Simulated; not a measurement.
**Nudged elastic band run: CH2O2Se**

Input:

```yaml
crystal:
  periodic: [false, false, false]
  atoms:
    - { symbol: O, position_ang: [-0.278859, -0.674067, 1.155392] }
    - { symbol: C, position_ang: [0.113471, -0.15818, 0.137317] }
    - { symbol: O, position_ang: [1.334396, -0.337855, -0.41572] }
    - { symbol: Se, position_ang: [-0.87929, 1.072102, -1.001307] }
    - { symbol: H, position_ang: [1.808109, -0.960777, 0.179903] }
    - { symbol: H, position_ang: [-2.055626, 0.994677, -0.101784] }
basis:
  gaussian: { orbitals: def2-SVP }
hamiltonian:
  xc: pbe
neb:
  order_check: false
  images: 5
  f_tol: 0.05
  max_iterations: 60
  final_atoms:
    - { symbol: O, position_ang: [-0.01332308, -0.98254029, 1.42999263] }
    - { symbol: C, position_ang: [-0.04265083, -0.2930944, 0.43932962] }
    - { symbol: O, position_ang: [0.96833442, -0.14879882, -0.44820422] }
    - { symbol: Se, position_ang: [-1.59569992, 0.76040057, -0.06584081] }
    - { symbol: H, position_ang: [1.69794596, -0.71461552, -0.10699148] }
    - { symbol: H, position_ang: [-0.97240555, 1.31454845, -1.29448474] }
  initial_path:
    images:
      - { positions_ang: [[-0.278859, -0.674067, 1.155392], [0.113471, -0.15818, 0.137317], [1.334396, -0.337855, -0.41572], [-0.87929, 1.072102, -1.001307], [1.808109, -0.960777, 0.179903], [-2.055626, 0.994677, -0.101784]] }
      - { positions_ang: [[-0.20934173, -0.78444177, 1.25815485], [0.03232154, -0.18893277, 0.23467679], [1.21019436, -0.28499819, -0.40606691], [-1.13023306, 0.96326204, -0.69099729], [1.81522684, -0.8776024, 0.0616746], [-1.67596695, 1.1086131, -0.50364104]] }
      - { positions_ang: [[-0.13982447, -0.89481655, 1.3609177], [-0.04882792, -0.21968553, 0.33203659], [1.08599272, -0.23214139, -0.39641383], [-1.38117611, 0.85442207, -0.38068758], [1.82234469, -0.79442781, -0.05655379], [-1.29630791, 1.2225492, -0.90549809]] }
      - { positions_ang: [[-0.0703072, -1.00519132, 1.46368055], [-0.12997738, -0.2504383, 0.42939638], [0.96179108, -0.17928458, -0.38676074], [-1.63211917, 0.74558211, -0.07037787], [1.82946253, -0.71125321, -0.17478219], [-0.91664886, 1.3364853, -1.30735513]] }
      - { positions_ang: [[-0.0513125, -0.99764098, 1.45245125], [-0.10086853, -0.264657, 0.43270746], [0.96397219, -0.16912266, -0.4072419], [-1.61997942, 0.75052159, -0.06886551], [1.78562368, -0.71237398, -0.15218529], [-0.93523443, 1.32917302, -1.303065]] }
      - { positions_ang: [[-0.03231779, -0.99009063, 1.44122194], [-0.07175968, -0.2788757, 0.43601854], [0.96615331, -0.15896074, -0.42772306], [-1.60783967, 0.75546108, -0.06735316], [1.74178482, -0.71349475, -0.12958838], [-0.95381999, 1.32186074, -1.29877487]] }
      - { positions_ang: [[-0.01332308, -0.98254029, 1.42999263], [-0.04265083, -0.2930944, 0.43932962], [0.96833442, -0.14879882, -0.44820422], [-1.59569992, 0.76040057, -0.06584081], [1.69794596, -0.71461552, -0.10699148], [-0.97240555, 1.31454845, -1.29448474]] }
```

Launched with:

```bash
$ dft run input.yaml --threads 1 --pin off --max-ram 2048MiB --backend cpu --events-out ev --progress --plain --runs-dir out
```

Output, in part (warnings, iteration lines, the closing report on the highest movable image, with atoms numbered from 0):

```
NEB end point (image 0): max|allowed force component| = 3.078e-3 eV/Å (the criterion of neb.relax_end_points is 1.000e-2)
NEB end point (image 6): max|allowed force component| = 3.029e-3 eV/Å (the criterion of neb.relax_end_points is 1.000e-2)
NEB iter   1: max|band force component| = 1.591e2 eV/Å  barrier→ = 53.7994 eV  barrier← = 53.7653 eV  Δτ_max = 0.2000 Å  (194 SCF iters)
NEB iter   2: max|band force component| = 7.525e1 eV/Å  barrier→ = 23.8812 eV  barrier← = 23.8471 eV  Δτ_max = 0.1978 Å  (162 SCF iters)
NEB iter   3: max|band force component| = 4.265e1 eV/Å  barrier→ = 12.1177 eV  barrier← = 12.0836 eV  Δτ_max = 0.1886 Å  (162 SCF iters)
NEB iter   4: max|band force component| = 2.256e1 eV/Å  barrier→ = 6.4157 eV  barrier← = 6.3816 eV  Δτ_max = 0.1867 Å  (170 SCF iters)
NEB iter   5: max|band force component| = 9.438e0 eV/Å  barrier→ = 2.9127 eV  barrier← = 2.8786 eV  Δτ_max = 0.1915 Å  (168 SCF iters)
NEB iter   6: max|band force component| = 3.767e0 eV/Å  barrier→ = 1.2820 eV  barrier← = 1.2479 eV  Δτ_max = 0.2000 Å  (168 SCF iters)
NEB iter   7: max|band force component| = 2.585e0 eV/Å  barrier→ = 0.7126 eV  barrier← = 0.6785 eV  Δτ_max = 0.2000 Å  (159 SCF iters)
NEB iter   8: max|band force component| = 3.690e0 eV/Å  barrier→ = 1.1594 eV  barrier← = 1.1253 eV  Δτ_max = 0.1006 Å  (151 SCF iters)
NEB iter   9: max|band force component| = 2.137e0 eV/Å  barrier→ = 0.4546 eV  barrier← = 0.4205 eV  Δτ_max = 0.1544 Å  (150 SCF iters)
NEB iter  10: max|band force component| = 8.291e-1 eV/Å  barrier→ = 0.3504 eV  barrier← = 0.3163 eV  Δτ_max = 0.0697 Å  (146 SCF iters)
NEB iter  11: max|band force component| = 8.048e-1 eV/Å  barrier→ = 0.3424 eV  barrier← = 0.3083 eV  Δτ_max = 0.0525 Å  (148 SCF iters)
NEB iter  12: max|band force component| = 3.635e-1 eV/Å  barrier→ = 0.3419 eV  barrier← = 0.3078 eV  CI = image 3  Δτ_max = 0.0430 Å  (147 SCF iters)
NEB iter  13: max|band force component| = 1.144e-1 eV/Å  barrier→ = 0.3411 eV  barrier← = 0.3070 eV  CI = image 3  Δτ_max = 0.0091 Å  (144 SCF iters)
NEB iter  14: max|band force component| = 6.167e-2 eV/Å  barrier→ = 0.3409 eV  barrier← = 0.3068 eV  CI = image 3  Δτ_max = 0.0031 Å  (151 SCF iters)
NEB iter  15: max|band force component| = 2.060e-2 eV/Å  barrier→ = 0.3409 eV  barrier← = 0.3068 eV  CI = image 3  Δτ_max = 0.0000 Å  (257 SCF iters)
Total energy: -70486.17191902 eV, -2590.3190407806 hartree
Atom 0 at    -0.028387    -0.470915     1.488749 Å, force    -0.007164     0.001244    -0.001901 eV/Å
Atom 1 at    -0.008539    -0.297728     0.298206 Å, force     0.003591     0.001316    -0.005973 eV/Å
Atom 2 at     1.060970    -0.485350    -0.498443 Å, force    -0.007121    -0.002376     0.020619 eV/Å
Atom 3 at    -1.579378     0.271562    -0.802398 Å, force     0.003464    -0.000758     0.002382 eV/Å
Atom 4 at     1.788946    -0.776616     0.100633 Å, force     0.007334     0.000968    -0.014852 eV/Å
Atom 5 at    -1.191411     1.694946    -0.632945 Å, force    -0.000103    -0.000394    -0.000275 eV/Å
Dipole moment:     0.336337     0.066376    -0.126936 e Å
```

The run converged. A vibrational analysis at the climbing image gives one clearly imaginary mode, 302i cm⁻¹: a first-order saddle point.

Final band (atoms are numbered from 1 in the order of the input):

```json
{"image": "0", "path coordinate (Å)": "0.00", "energy (kcal/mol)": "0.0", "dihedral O3–C2–Se4–H6 (°)": "180"}
{"image": "1", "path coordinate (Å)": "0.50", "energy (kcal/mol)": "2.0", "dihedral O3–C2–Se4–H6 (°)": "-150"}
{"image": "2", "path coordinate (Å)": "1.01", "energy (kcal/mol)": "5.9", "dihedral O3–C2–Se4–H6 (°)": "-119"}
{"image": "3", "path coordinate (Å)": "1.51", "energy (kcal/mol)": "7.9", "dihedral O3–C2–Se4–H6 (°)": "-90"}
{"image": "4", "path coordinate (Å)": "1.98", "energy (kcal/mol)": "6.1", "dihedral O3–C2–Se4–H6 (°)": "-61"}
{"image": "5", "path coordinate (Å)": "2.45", "energy (kcal/mol)": "2.5", "dihedral O3–C2–Se4–H6 (°)": "-31"}
{"image": "6", "path coordinate (Å)": "2.92", "energy (kcal/mol)": "0.8", "dihedral O3–C2–Se4–H6 (°)": "0"}
```

The run took 2.6 min on 1 thread of Arm Neoverse V2, with other jobs on the host, peak memory 0.12 GiB.
